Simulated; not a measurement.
Reaction (ligand exchange at the Si–Cl bond): `CN([SiH2]Cl)[SiH2]Cl` + H–F → `CN([SiH2]F)[SiH2]Cl` + HCl

Calculated with an electronic-structure code (gas phase, PBE0-D4/def2-TZVP geometries, no zero-point term in ΔE). CBS: MP2 limit from def2 TZ/QZ plus the TZ coupled-cluster correction, frozen cores. This one scheme is used for every species. Functionals use def2-TZVPP. B3LYP here is the variant with VWN-RPA as its local correlation; programs differ in this. One conformer a species, not always the lowest.

`CN([SiH2]Cl)[SiH2]Cl`:

Cartesian coordinates in Å:
```
C -0.241 1.482 0.192
N 0.010 0.054 -0.033
Si 1.556 -0.566 0.368
Cl 1.835 -0.684 2.408
Si -1.304 -0.911 -0.569
Cl -1.837 -0.406 -2.494
H -0.862 1.895 -0.607
H 0.698 2.040 0.194
H -0.741 1.658 1.149
H 1.680 -1.931 -0.182
H 2.603 0.360 -0.121
H -2.512 -0.663 0.249
H -0.886 -2.327 -0.552
```

H–F:

Z-matrix (Å, degrees):
```
F
H 1 0.920
```

`CN([SiH2]F)[SiH2]Cl`:

Cartesian coordinates in Å:
```
C -0.877 1.041 0.675
N -0.050 0.033 0.001
Si -0.795 -1.051 -1.093
F -1.088 -0.363 -2.508
Si 1.634 0.052 0.332
Cl 2.002 -0.504 2.282
H -1.938 0.806 0.557
H -0.707 2.041 0.264
H -0.666 1.065 1.747
H 0.120 -2.186 -1.335
H -2.119 -1.447 -0.562
H 2.178 1.423 0.206
H 2.305 -0.911 -0.565
```

HCl:

Z-matrix (Å, degrees):
```
Cl
H 1 1.279
```

| level | ΔE (kJ/mol) | difference from CCSD(T)/CBS |
| --- | --- | --- |
| PBE-D4 | -34.7 | 5.4 |
| r2SCAN-D4 | -43.0 | -2.9 |
| PBE0-D4 | -34.2 | 5.9 |
| B3LYP-D4 | -43.7 | -3.6 |
| ωB97X-V | -44.0 | -3.9 |
| ωB97M-V | -43.1 | -3.0 |
| B2PLYP | -47.8 | -7.7 |
| PBE | -39.3 | 0.8 |
| r2SCAN | -44.3 | -4.2 |
| PBE0 | -38.4 | 1.7 |
| B3LYP | -51.1 | -11.0 |
| HF/def2-TZVPP | -55.4 | -15.3 |
| MP2/def2-TZVPP | -38.3 | 1.8 |
| SCS-MP2/def2-TZVPP | -44.7 | -4.6 |
| CCSD/def2-TZVPP | -46.6 | -6.5 |
| CCSD(T)/def2-TZVPP | -44.2 | -4.1 |
| HF/def2-QZVPP | -57.1 | -17.0 |
| MP2/def2-QZVPP | -36.6 | 3.5 |
| SCS-MP2/def2-QZVPP | -42.8 | -2.7 |
| HF/CBS(def2) | -57.4 | -17.3 |
| MP2/CBS(def2) | -34.2 | 5.9 |
| CCSD/CBS(def2) | -42.5 | -2.4 |
| CCSD(T)/CBS | -40.1 | 0 |

Largest T1 diagnostic among the species: 0.011.

In def2-TZVPP, CCSD(T) changes the Hartree–Fock value by +11.2 kJ/mol (the triples alone add +2.5 kJ/mol) and MP2 changes it by +17.1 kJ/mol. The D4 term adds +7.4 kJ/mol with B3LYP and +4.1 kJ/mol with PBE0; it sums over pairs of atoms, weighted by their polarisabilities, and B3LYP, whose exchange is more repulsive, gets the larger term.

CCSD(T)/CBS has its own doubt, a few kJ/mol and more with outer-core shells, so smaller differences from it don't rank the levels.

Wall-clock times of runs on species here (2 to 13 atoms): B97M-V/def2-TZVPP single point (2 runs), 0.45 to 0.7 s each on 2 threads; PBE0-D4/def2-TZVP vibrational analysis (2 runs), 1.2 to 1.5 s each on 2 threads; PBE-D4/def2-TZVPP single point (4 runs), 0.2 to 6 s each on 2 threads, plus one NVIDIA H100 GPU for 2 of the runs; wB97X-V/def2-TZVPP single point (4 runs), 0.4 to 10 s each on 2 threads, plus one NVIDIA H100 GPU for 2 of the runs; wB97M-V/def2-TZVPP single point (4 runs), 0.55 to 12 s each on 2 threads, plus one NVIDIA H100 GPU for 2 of the runs; PBE0-D4/def2-TZVP relaxation (4 runs), 0.65 s to 2.9 min each on 2 threads, plus one NVIDIA H100 GPU for 2 of the runs. The processor was AMD EPYC 7R13 (where recorded). Some hosts and some GPUs were shared with other jobs. The program was a development build.
